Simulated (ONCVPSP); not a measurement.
PBE ONCV dataset for actinium (Ac), scalar-relativistic all-electron reference.

- Element: actinium
- Generator: ONCVPSP 4.0.1
- Type: optimised norm-conserving Vanderbilt (ONCV)
- Functional: PBE
- Relativity: scalar-relativistic
- Frozen core: [Xe] 4f14 5d10
- Valence charge: 11
- Reference configuration: 6s2 6p6 6d1 7s2
- Partial waves: 6s+7s: rc 2.80 bohr, ncon 4, nbas 8, qcut 3.5 1/bohr, 2 projectors; 6p: rc 3.15 bohr, ncon 3, nbas 7, qcut 5.1 1/bohr, 2 projectors, debl 3.1 Ha; 6d: rc 2.95 bohr, ncon 4, nbas 8, qcut 3.1 1/bohr, 2 projectors, debl 1.7 Ha; f scattering state at 0.26 Ha: rc 2.95 bohr, ncon 4, nbas 8, qcut 3.7 1/bohr, 2 projectors, debl 3.6 Ha
- Local potential: polynomial inside 2.50 bohr (lpopt 5, dvloc0 6 Ha)
- Core correction: polynomial model core, fcfact 0.7

In the f channel the program set the typed energies aside and used 0.001, 3.601 Ha.

- Cutoffs needed: 4.6 Ha and 8.2 Ha (the cutoffs (Ha) at which the residual kinetic energy of the hardest occupied pseudo-wave falls to 1 and 0.1 mHa per electron) The cutoffs count occupied waves only; projector 2 of the f channel, the hardest unoccupied one, needs 48 Ha at the loose tolerance.
- Ghost test: ghosts flagged at negative energy: f at -2886.2 eV; GHOST(+) flagged for f at 401.9 eV, f at 589.0 eV; a true bound ghost makes a file unfit for plane-wave use
- Configuration tests: 1 of 4 tests not solved or not reliable
- rms error of d²Exc/dni dnj: 4.46 mHa without and 1.77 mHa with the model core

Timing: the ONCVPSP run behind this took 4.7 s of wall time on one thread (processor not recorded).
